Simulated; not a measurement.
Pb43+, 39 electrons, occupied as [Kr] 4d2 5s1 (not the ground configuration).

Method: scalar-relativistic Kohn-Sham, SCAN, spin-polarised, spherical densities, finite nucleus; open shells are filled with parallel spins first (spin-orbit coupling, left out, can overturn this in heavy ions); meta-GGA in the generalised Kohn-Sham scheme; Fermi nuclear charge, rms radius 5.5012 fm; computed with a radial shooting solver on a logarithmic mesh with Libxc functionals.

Energy parts (eV):
part                       energy
total                  -534593.82
kinetic                 608290.50
electron-nucleus      -1249356.07
Hartree                 114736.62
exchange-correlation     -8264.87

Orbitals (lengths in bohr, moments of r in powers of bohr):
\begin{tabular}{lrrr}
orbital & occ. & eigenvalue (eV) & <r> \\ \hline
1s up & 1 & -90246.10 & 0.01606 \\
1s down & 1 & -90245.12 & 0.01606 \\
2s up & 1 & -17874.86 & 0.06755 \\
2s down & 1 & -17871.99 & 0.06755 \\
2p up & 3 & -15627.88 & 0.06139 \\
2p down & 3 & -15625.07 & 0.06139 \\
3s up & 1 & -5813.650 & 0.1725 \\
3s down & 1 & -5811.793 & 0.1725 \\
3p up & 3 & -5162.767 & 0.1739 \\
3p down & 3 & -5160.498 & 0.1738 \\
3d up & 5 & -4514.280 & 0.1572 \\
3d down & 5 & -4511.017 & 0.1571 \\
4s up & 1 & -2637.318 & 0.3501 \\
4s down & 1 & -2627.190 & 0.3503 \\
4p up & 3 & -2397.115 & 0.3628 \\
4p down & 3 & -2386.981 & 0.3628 \\
4d up & 2 & -2139.606 & 0.3611 \\
5s up & 1 & -1486.799 & 0.6040 \\
\end{tabular}

The highest occupied level is 5s up at -1486.8 eV. The spin density at the nucleus is 5517 e/bohr^3 (1s 9, 2s -14, 3s 7, 4s 40, 5s 5475). The density falls to 0.001 e/bohr^3 at r = 1.20 bohr. Summed over all electrons, <r^2> = 2.479 bohr^2, which gives a Langevin (diamagnetic) susceptibility term of -1.96 x 10^-6 cm^3/mol. Spin moment in Bohr magnetons: 3. The electron density at the nucleus is 2.962e+06 e/bohr^3 (large components only).

Empty levels of this run are not shown, since the potential may be unsettled where no density lies.

Run time: the run behind this took 0.36 s of wall time on one thread (processor not recorded).
